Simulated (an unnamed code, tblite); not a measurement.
Removing and adding an electron: dibenziodolium mesylate (C13H11IO3S). The state is a singlet with charge 0. Geometry: PBE-D4/def2-SVP. The unnamed code, gas phase; energy differences of separate SCF runs; the oxidised species was run as a doublet alone; the reduced species was run as a doublet alone.

```xyz
29

C    -3.4304    0.0498    4.1554
S    -2.6584   -0.5209    2.6257
O    -3.7588   -0.8756    1.6907
O    -1.9259    0.7893    2.1358
O    -1.6679   -1.5705    2.9793
H    -3.9989   -0.8040    4.5677
H    -2.6341    0.3649    4.8536
H    -4.1063    0.8895    3.9125
C    -2.2821   -0.2998   -2.1283
C    -1.3272   -0.4127   -3.1534
C     0.0357   -0.2629   -2.8765
C     0.4788    0.0098   -1.5626
C    -0.5251    0.1250   -0.5768
C    -1.8880   -0.0231   -0.8077
I     0.2851    0.5361    1.3620
C     2.1103    0.4176    0.2184
C     3.3951    0.5790    0.7447
C     4.4949    0.4856   -0.1233
C     4.2930    0.2362   -1.4931
C     3.0008    0.0768   -2.0061
C     1.8800    0.1655   -1.1518
H    -3.3526   -0.4324   -2.3444
H    -1.6507   -0.6284   -4.1826
H     0.7751   -0.3624   -3.6848
H    -2.6284    0.0412    0.0048
H     3.5527    0.7737    1.8170
H     5.5146    0.6077    0.2720
H     5.1583    0.1641   -2.1687
H     2.8604   -0.1190   -3.0796
```

In the def2 sets I takes a core potential; there is no spin–orbit coupling. The xTB rows come from tblite. Single mean-field runs in def2-TZVP are fitted with def2-universal-jkfit. HOMO above LUMO, or a gap near zero within one spin, warns that the state may not be the lowest or that an electron is smeared out.

Question: Estimate orbital energies and vertical ionisation energies and electron affinities at: GFN1-xTB; GFN2-xTB; PBE-D4/def2-TZVP; PBE0-D4/def2-TZVP; BHLYP-D4/def2-TZVP.

Answer: 
```csv
level,−HOMO (eV),vertical IE (eV),−LUMO (eV),vertical EA (eV),HOMO–LUMO gap (eV),IE − EA (eV),remarks
GFN1-xTB,12.00,14.08,8.67,6.42,3.33,7.67,–
GFN2-xTB,10.80,12.95,7.83,5.56,2.97,7.39,–
PBE-D4/def2-TZVP,5.75,–,2.76,0.77,2.99,–,"HOMO above zero (-1 doublet), gap within one spin near zero (-1 doublet)"
PBE0-D4/def2-TZVP,7.12,8.50,1.95,0.68,5.17,7.82,HOMO above zero (-1 doublet)
BHLYP-D4/def2-TZVP,7.80,8.45,1.00,0.60,6.80,7.85,–
```

Relaxing the reduced species (PBE-D4/def2-SVP) changes its energy by -0.84 eV at PBE-D4/def2-TZVP, so the adiabatic electron affinity to this nearest minimum is 1.61 eV. On the way the bond O4–I15 breaks. At PBE0-D4/def2-TZVP it is 1.68 eV.  Run but left out: PBE-D4/def2-TZVP (charge +1 doublet: an occupied level 0.01 eV above an empty one).   A HOMO above zero means that the electron is unbound at that level or that self-interaction error raises the level; the energy of removing that electron tells which. Raw xTB energy differences between charge states are shifted by several eV; the methods need an empirical correction for them. Sets without diffuse functions give affinities that are too small.

Wall-clock times with 29 atoms in the input: PBE-D4/def2-TZVP single point in the unnamed code (3 runs), 5.5 to 13 s each on one NVIDIA H100 GPU, with 2 threads; BHLYP-D4/def2-TZVP single point in the unnamed code (3 runs), 4 to 16 s each on one NVIDIA H100 GPU, with 2 threads; PBE0-D4/def2-TZVP single point in the unnamed code (3 runs), 6 to 38 s each on one NVIDIA H100 GPU, with 2 threads. They ran on 2 threads of AMD EPYC 7R13, plus one NVIDIA H100 GPU. The times give a sense of scale, and aren't a controlled comparison. The hosts and some GPUs were shared, so the times are rough. The unnamed code was a development build.
